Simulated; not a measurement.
Reactions of `BB(CF)[SiH2]O`.

Computed with an electronic-structure code on PBE0-D4/def2-TZVP structures; ΔE is electronic, products minus reactants. CBS: MP2 limit from def2 TZ/QZ plus the TZ coupled-cluster correction, frozen cores. This one scheme is used for every species, atoms too. DFT in def2-TZVPP. B3LYP here is the variant with VWN-RPA as its local correlation; programs differ in this. No spin–orbit coupling; open shells (•) take unrestricted orbitals. Spin–orbit coupling would lower the free atoms: a little for B, C, F, O, Si. Elements past krypton have def2 core potentials. Bonds to Sn are less sure, by a few kJ/mol each and by 10 to 20 or more in all where they break to atoms, as the def2 sets lack core-valence functions. One conformer a species, not always the lowest. Close contacts that the SMILES don't draw, and that count in the energies: H···B 1.34 Å in `BB[SiH2]O`.

| reaction | MP2/CBS(def2) (kcal/mol) | HF/CBS(def2) (kcal/mol) | B3LYP-D4 (kcal/mol) | B2PLYP (kcal/mol) | CCSD(T)/CBS(def2) (kcal/mol) |
| --- | --- | --- | --- | --- | --- |
| `BB(CF)[SiH2]O` → `BOC(F)B[SiH3]` | 7.0 | 3.1 | 5.6 | 4.9 | 5.6 |
| `BB(CF)[SiH2]O` + H₂ → `BB[SiH2]O` + fluoromethane | -10.9 | 4.7 | -2.8 | -6.1 | -8.3 |
| `BB(CF)[SiH2]O` → 2 B• + C• + F• + 7 H• + O• + Si• | 1125.2 | 833.8 | 1112.5 | 1099.0 | 1106.0 |
| `BB(CF)[SiH2]O` → `BBO[SiH](C)F` | -95.9 | -98.3 | -89.0 | -92.3 | -92.4 |
| `BB(CF)[SiH2]O` + `OC(F)F` → `FCOC(F)F` + `BB[SiH2]O` | 7.4 | 25.4 | 14.9 | 12.5 | 9.8 |
| `BB(CF)[SiH2]O` → `[CH]F` + `BB[SiH2]O` | 95.0 | 99.3 | 97.3 | 94.8 | 91.7 |
| `BB(CF)[SiH2]O` + `FC[SiH3]` → `BB[SiH2]O` + `FC[SiH2]CF` | -2.5 | 20.2 | 6.2 | 4.3 | 0.8 |
| `BB(CF)[SiH2]O` + `[OH][SnH3]` → `FC[O][SnH3]` + `BB[SiH2]O` | 2.4 | 20.9 | 9.4 | 7.5 | 4.9 |

Largest T1 diagnostic: 0.018, for `[CH]F`.

Wall times of runs on species here (2 to 13 atoms): PBE0-D4/def2-TZVPP single point (13 runs), 0.05 to 4.4 s each; B3LYP-D4/def2-TZVPP single point (13 runs), 0.1 to 7.5 s each; PBE0-D4/def2-TZVP relaxation (13 runs), 0.15 s to 6 min each; PBE0-D4/def2-TZVP vibrational analysis (10 runs), 0.15 s to 3.7 min each; CCSD(T)/def2-TZVPP single point (13 runs), 0.1 s to 19 min each. They ran on 2 to 4 threads of various Arm Neoverse and Intel Xeon processors (where recorded). Some hosts were shared, and the program was a development build.
